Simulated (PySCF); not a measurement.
PySCF input (PW6B95/def2-TZVPD):

```python
from pyscf import gto, scf, dft

mol = gto.M(
    atom='''
    N    -0.98707337    0.12204602    0.64401714
    C     0.04891004   -0.01595210   -0.06065348
    O     1.06980571   -0.08380837   -0.55735061
    H    -1.94239235   -0.08814256    0.31460582
    ''',
    basis='def2-tzvpd',
    charge=1,
    spin=1,
    verbose=4,
)

mf = dft.UKS(mol, xc='pw6b95').density_fit(auxbasis='def2-universal-jkfit')
mf.grids.level = 3
mf.conv_tol = 1e-9
mf.max_cycle = 100
mf.max_memory = 1500
mf.kernel()
if not mf.converged:
    mf = mf.newton()
    mf.kernel(mf.make_rdm1())
for _ in range(2):
    mo, _, stable, _ = mf.stability(return_status=True)
    if stable:
        break
    mf.kernel(mf.make_rdm1(mo, mf.mo_occ))
mf.analyze()
```

End of the output:

```
Extra cycle  E= -168.527020657886  delta_E= 1.69e-10  |g|= 3.17e-05  |ddm|= 2.45e-05
converged SCF energy = -168.527020657886  <S^2> = 0.76690538  2S+1 = 2.0168345
uhf_internal: lowest eigs of H = [0.05675712 0.3008607  0.34149069]
<class 'pyscf.df.df_jk.DFUKS'> wavefunction is stable in the internal stability analysis
**** SCF Summaries ****
Total Energy =                        -168.527020657886254
Nuclear Repulsion Energy =              58.864702734042034
One-electron Energy =                 -338.005545254717276
Two-electron Energy =                  110.613821862788981
Two-electron Coulomb Energy =          131.723512344768096
DFT Exchange-Correlation Energy =      -21.109690481979115
HOMO-LUMO gap [eV] =                     4.193246686683617
**** MO energy ****
                             alpha | beta                alpha | beta
MO #1   energy= -19.7300376213495  | -19.7204432864242  occ= 1 | 1
MO #2   energy= -14.8902278403241  | -14.8746029157661  occ= 1 | 1
MO #3   energy= -10.7851532083179  | -10.7881652320202  occ= 1 | 1
MO #4   energy= -1.51790128624358  | -1.49976471437707  occ= 1 | 1
MO #5   energy= -1.33735475258618  | -1.29577850619508  occ= 1 | 1
MO #6   energy= -0.964006635072195 | -0.949015481711498 occ= 1 | 1
MO #7   energy= -0.874699240576717 | -0.862393625712123 occ= 1 | 1
MO #8   energy= -0.850267592376682 | -0.817223430176906 occ= 1 | 1
MO #9   energy= -0.824975673237418 | -0.798065257875145 occ= 1 | 1
MO #10  energy= -0.712461370759252 | -0.678282163549159 occ= 1 | 1
MO #11  energy= -0.700250130259185 | -0.524183188818448 occ= 1 | 0
MO #12  energy= -0.308691769005002 | -0.306614944884121 occ= 0 | 0
MO #13  energy= -0.282513006206187 | -0.240675807451575 occ= 0 | 0
MO #14  energy= -0.235313561945738 | -0.228848018730851 occ= 0 | 0
MO #15  energy= -0.142166293607168 | -0.138736883255934 occ= 0 | 0
MO #16  energy= -0.106134927689214 | -0.100609036701601 occ= 0 | 0
MO #17  energy= -0.100507150726723 | -0.0995587901008074 occ= 0 | 0
MO #18  energy= -0.0807788207470046 | -0.0750410919897177 occ= 0 | 0
MO #19  energy= -0.0628802156472858 | -0.0614760784112221 occ= 0 | 0
MO #20  energy= -0.0568602332251104 | -0.055885206038377 occ= 0 | 0
MO #21  energy= -0.0502760046236319 | -0.0463229832442511 occ= 0 | 0
MO #22  energy= -0.0198170029667446 | -0.0182948691227212 occ= 0 | 0
MO #23  energy= -0.0157656282517999 | -0.00866642605973896 occ= 0 | 0
MO #24  energy= 0.0225771903214387 | 0.0235497092370665 occ= 0 | 0
MO #25  energy= 0.0634711595580112 | 0.0663224129701444 occ= 0 | 0
MO #26  energy= 0.0786157017076905 | 0.0786667701577559 occ= 0 | 0
MO #27  energy= 0.0824973492880804 | 0.0861091075498509 occ= 0 | 0
MO #28  energy= 0.0866836927391706 | 0.0882706528922747 occ= 0 | 0
MO #29  energy= 0.118016378400251  | 0.121101739728104  occ= 0 | 0
MO #30  energy= 0.135797568444065  | 0.137839195557889  occ= 0 | 0
MO #31  energy= 0.150606031333877  | 0.151777687778906  occ= 0 | 0
MO #32  energy= 0.157544214330875  | 0.159344786495252  occ= 0 | 0
MO #33  energy= 0.163627783873001  | 0.169227753911147  occ= 0 | 0
MO #34  energy= 0.218612647530721  | 0.219625123497725  occ= 0 | 0
MO #35  energy= 0.237870755864202  | 0.239819331043449  occ= 0 | 0
MO #36  energy= 0.250879920724479  | 0.259813936482633  occ= 0 | 0
MO #37  energy= 0.288077199493319  | 0.288953787335491  occ= 0 | 0
MO #38  energy= 0.306026692252755  | 0.30806331116468   occ= 0 | 0
MO #39  energy= 0.306077111686813  | 0.310439871815279  occ= 0 | 0
MO #40  energy= 0.313562945883372  | 0.31794477435809   occ= 0 | 0
MO #41  energy= 0.31626375825458   | 0.318282160577301  occ= 0 | 0
MO #42  energy= 0.404928004223964  | 0.4097523083644    occ= 0 | 0
MO #43  energy= 0.420196484321977  | 0.425186011203913  occ= 0 | 0
MO #44  energy= 0.438020502288274  | 0.440822277671217  occ= 0 | 0
MO #45  energy= 0.441665011389412  | 0.462378081219444  occ= 0 | 0
MO #46  energy= 0.478841129484039  | 0.480901142483329  occ= 0 | 0
MO #47  energy= 0.504997873935967  | 0.506966556091292  occ= 0 | 0
MO #48  energy= 0.593952629190536  | 0.595150357639965  occ= 0 | 0
MO #49  energy= 0.601952256932302  | 0.60192279020187   occ= 0 | 0
MO #50  energy= 0.606624160235425  | 0.609041141188896  occ= 0 | 0
MO #51  energy= 0.646051020474502  | 0.656790793206759  occ= 0 | 0
MO #52  energy= 0.654596540339371  | 0.657425246824732  occ= 0 | 0
MO #53  energy= 0.68060140068102   | 0.686562345000187  occ= 0 | 0
MO #54  energy= 0.688602105960739  | 0.696773621865616  occ= 0 | 0
MO #55  energy= 0.790991802228287  | 0.809951447794507  occ= 0 | 0
MO #56  energy= 0.867094880126487  | 0.872940264478686  occ= 0 | 0
MO #57  energy= 0.902060379721874  | 0.90678270405175   occ= 0 | 0
MO #58  energy= 0.984512656603098  | 1.01220849451638   occ= 0 | 0
MO #59  energy= 1.03649348564678   | 1.05986219855442   occ= 0 | 0
MO #60  energy= 1.26214302827684   | 1.2639002427665    occ= 0 | 0
MO #61  energy= 1.28207006480519   | 1.30194882448965   occ= 0 | 0
MO #62  energy= 1.30718935013211   | 1.30584631638279   occ= 0 | 0
MO #63  energy= 1.3536231007388    | 1.35435398317896   occ= 0 | 0
MO #64  energy= 1.40436450391652   | 1.41113715008172   occ= 0 | 0
MO #65  energy= 1.44075543788103   | 1.45499669776827   occ= 0 | 0
MO #66  energy= 1.45968840844251   | 1.4751500315455    occ= 0 | 0
MO #67  energy= 1.49380221758666   | 1.49631872962711   occ= 0 | 0
MO #68  energy= 1.51527163985711   | 1.51958611033745   occ= 0 | 0
MO #69  energy= 1.67140865437602   | 1.68476612818515   occ= 0 | 0
MO #70  energy= 1.75149877494972   | 1.75366254261569   occ= 0 | 0
MO #71  energy= 1.83086630411669   | 1.83812023230587   occ= 0 | 0
MO #72  energy= 1.87193612089741   | 1.90247270905303   occ= 0 | 0
MO #73  energy= 1.9777294794529    | 1.98458970391392   occ= 0 | 0
MO #74  energy= 2.0444273555033    | 2.05629962285091   occ= 0 | 0
MO #75  energy= 2.14433534959883   | 2.15226016315501   occ= 0 | 0
MO #76  energy= 2.17136538353485   | 2.21655696340464   occ= 0 | 0
MO #77  energy= 2.26447365489026   | 2.26280425013015   occ= 0 | 0
MO #78  energy= 2.28702302134387   | 2.28253743083046   occ= 0 | 0
MO #79  energy= 2.35152114011883   | 2.36026101291284   occ= 0 | 0
MO #80  energy= 2.44733168426561   | 2.45453148574622   occ= 0 | 0
MO #81  energy= 2.48433537206403   | 2.4935210696877    occ= 0 | 0
MO #82  energy= 2.56148641973987   | 2.57812020966316   occ= 0 | 0
MO #83  energy= 2.59511088882412   | 2.60425637714869   occ= 0 | 0
MO #84  energy= 2.63008853370182   | 2.63299025564797   occ= 0 | 0
MO #85  energy= 2.70270210523052   | 2.69503145702373   occ= 0 | 0
MO #86  energy= 2.71440282258333   | 2.70662128082155   occ= 0 | 0
MO #87  energy= 2.80692843876025   | 2.8321823449888    occ= 0 | 0
MO #88  energy= 2.84881421819962   | 2.85863747533398   occ= 0 | 0
MO #89  energy= 2.95833841966106   | 2.96677689224409   occ= 0 | 0
MO #90  energy= 3.10395145384276   | 3.11314396568617   occ= 0 | 0
MO #91  energy= 3.11581535355743   | 3.12346171976896   occ= 0 | 0
MO #92  energy= 3.20233449654975   | 3.21310114793565   occ= 0 | 0
MO #93  energy= 3.29441897033169   | 3.30783950143333   occ= 0 | 0
MO #94  energy= 3.42972676085294   | 3.43940516039294   occ= 0 | 0
MO #95  energy= 3.65500293927736   | 3.69922041800323   occ= 0 | 0
MO #96  energy= 3.82593974211456   | 3.85224298802731   occ= 0 | 0
MO #97  energy= 3.96536138233522   | 3.9940880723044    occ= 0 | 0
MO #98  energy= 4.08554234140221   | 4.11747547195012   occ= 0 | 0
MO #99  energy= 4.2795722076827    | 4.29273598322196   occ= 0 | 0
MO #100 energy= 4.29045681319343   | 4.3524897102185    occ= 0 | 0
MO #101 energy= 4.31668449268458   | 4.38198118752979   occ= 0 | 0
MO #102 energy= 4.58622084080323   | 4.63792852901298   occ= 0 | 0
MO #103 energy= 4.71444687859851   | 4.72906699038082   occ= 0 | 0
MO #104 energy= 4.77683509777481   | 4.79637469727617   occ= 0 | 0
[...]
```
